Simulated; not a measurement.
Values are calculated unless marked as measured or tabulated.
Species: Kr I. Configuration: [Kr].

Code: a radial shooting solver on a logarithmic mesh with Libxc functionals. Model: scalar-relativistic Kohn-Sham, Wu-Cohen GGA, spin-polarised, spherical densities, finite nucleus; Fermi nuclear charge, rms radius 4.1884 fm.

Energy parts (eV):
| part | energy |
|---|---|
| total | -75911.727 |
| kinetic | 77645.860 |
| electron-nucleus | -183117.990 |
| Hartree | 32170.798 |
| exchange-correlation | -2610.394 |

Orbitals (lengths in bohr, moments of r in powers of bohr):
orbital	occ.	eigenvalue (eV)	<r^2>
1s	2	-14155.47	0.002319
2s	2	-1863.946	0.03973
2p	6	-1648.596	0.03137
3s	2	-263.6411	0.3237
3p	6	-195.0604	0.3423
3d	10	-81.4117	0.3813
4s	2	-23.0632	2.829
4p	6	-9.2411	4.440

The highest occupied level is 4p at -9.241 eV. The electron density at the nucleus is 5.01e+04 e/bohr^3 (large components only). The density falls to 0.001 e/bohr^3 at r = 4.02 bohr. For comparison, the ionisation energy in NIST's Atomic Spectra Database is 14.000 eV (measured). In exact Kohn-Sham theory the highest level is minus the ionisation energy, but local and semilocal functionals leave it too shallow, through self-interaction and a potential that decays too fast; potentials with the right tail come closer. Summed over all electrons, <r^2> = 39.09 bohr^2, which gives a Langevin (diamagnetic) susceptibility term of -31 x 10^-6 cm^3/mol.

Run time: the calculation behind this needed 0.14 s on one thread (processor not recorded).
